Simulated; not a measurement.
Successive ionisation energies (eV) of one element, from differences of total energies of ions in their ground configurations, starting at charge 88: 27923, 28337, 28742, 29302, 29684, 121163, 122775. All-electron calculation, non-relativistic Kohn-Sham, PBE, spin-polarised, spherical densities, point nucleus; open shells are filled with parallel spins first (spin-orbit coupling, left out, can overturn this in heavy ions); relativity is left out, which matters for an element this heavy. Program: a radial shooting solver on a logarithmic mesh with Libxc functionals. Which element is it?

Answer. Americium (Z = 95). The first species listed is Am88+ in [He] 2s2 2p3, the last Am94+ in 1s1.

Cost: 7 timed runs behind this took 0.04 to 0.09 s of wall time each (median 0.07 s), on one thread (processor not recorded).
